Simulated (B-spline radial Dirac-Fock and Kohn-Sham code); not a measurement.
# Diagram lines of Md¹⁸⁺

System: the Md¹⁸⁺ ion, configuration [Xe] 4f14 5d10 5f3 6s2.

These are calculated numbers from a B-spline atomic structure program; the model is Dirac-Fock energy differences between relaxed states, corrected for Breit and QED terms. A line energy is the difference of two single-hole energies; the list is a selection of electric-dipole transitions between resolved j subshells. The model has no electron correlation.

```tsv
line	energy (eV)	wavelength (Å)
K-N3	144098.6	0.086041
K-N2	143699.3	0.086280
K-M3	139957.2	0.088587
K-M2	138510.5	0.089512
K-L3	124165.2	0.099854
K-L2	118083.3	0.10500
L1-O3	28139.4	0.44061
L2-O4	27314.3	0.45392
L1-N3	26975.3	0.45962
L1-N2	26576.0	0.46653
L2-N4	26333.7	0.47082
L2-N1	25412.0	0.48790
L1-M3	22833.9	0.54298
L2-M4	22544.7	0.54995
L1-M2	21387.2	0.57971
L3-O5	21249.6	0.58347
L3-O1	20900.8	0.59320
L3-N5	20322.5	0.61008
L3-N4	20251.8	0.61221
L2-M1	19989.3	0.62025
```
